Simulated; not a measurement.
Calculated with an electronic-structure code (gas phase, PBE0-D4/def2-TZVP geometries, no zero-point term in ΔE). CCSD(T)/CBS is the MP2 limit (def2-TZVPP, def2-QZVPP) plus CCSD(T) − MP2 in def2-TZVPP, frozen cores. This one scheme is used for every species. Functionals use def2-TZVPP. Each species was taken in one conformer, which may not be the lowest.

`C=C[SiH](O)O` + H₂ → `C=C[SiH2]O` + H₂O  (hydrogenolysis of the Si–O bond)

Q: Is it downhill or uphill in electronic energy at CCSD(T)/CBS, and by how much? (Best estimate.)

A: Computed: Uphill: ΔE = +23.1 kcal/mol.

Q: What do these levels give: PBE-D4, PBE-QIDH, MP2/def2-SVP, CCSD(T)/def2-TZVPP, HF/CBS(def2), CCSD/CBS(def2)? (Best estimate.)

A: Computed: PBE-D4 22.1, PBE-QIDH 22.9, MP2/def2-SVP 22.2, CCSD(T)/def2-TZVPP 23.2, HF/CBS(def2) 21.8, CCSD/CBS(def2) 22.5 kcal/mol.

Largest T1 diagnostic among the species: 0.012.

At CCSD(T), def2-SVP lies −2.7 kcal/mol from the extrapolated value and def2-TZVPP +0.1 kcal/mol. Leaving LDA and LC-ωPBE aside and taking each functional with its dispersion term where it has one, the values, not all of them listed here, spread over 2.7 kcal/mol, from HSE06-D4 to r2SCAN-D4. LDA lies +2.1 kcal/mol from PBE without D4. From BLYP to BHLYP (50 % exact exchange), in def2-TZVPP and without D4, ΔE moves by +0.7 kcal/mol.

Wall times of runs on species here (2 to 11 atoms): CCSD(T)/def2-QZVPP single point (2 runs), 0.15 to 1.4 s each on 2 threads; CCSD(T)/def2-TZVPP single point (4 runs), 0.1 s to 2.8 min each on 2 to 4 threads. The processor was Arm Neoverse V2 (where recorded). Some hosts were shared, so the times are rough. The program was a development build.
